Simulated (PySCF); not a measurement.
Level of theory: PBE-D3(BJ)/def2-TZVP // TPSSh-D3(BJ)/def2-TZVP (PySCF). Isolated molecules, 0 K electronic values unless said otherwise. One relaxed conformer stands for a flexible species; it need not be the lowest. Delta-SCF ions had no search for a lower state. Excitations are Tamm–Dancoff values on a coarser integration grid. The basis has no diffuse functions, so Rydberg states are missing or too high.

Reference species (SMILES): `[SiH3][SiH](C)C` (neutral, multiplicity 1).

* **S1–T1 gap (TDA)**: 0.79 eV
* **vertical ionisation energy (Delta-SCF)**: 9.45 eV

Changed species: `CC[SiH2][SiH3]` (C–C–Si–Si torsion 60°).

Question: Give the shifts of the S1–T1 gap (TDA) and vertical ionisation energy (Delta-SCF).

Answer: the S1–T1 gap (TDA) rises by 0.02 eV, to 0.81 eV; the vertical ionisation energy (Delta-SCF) rises by 0.15 eV, to 9.60 eV.
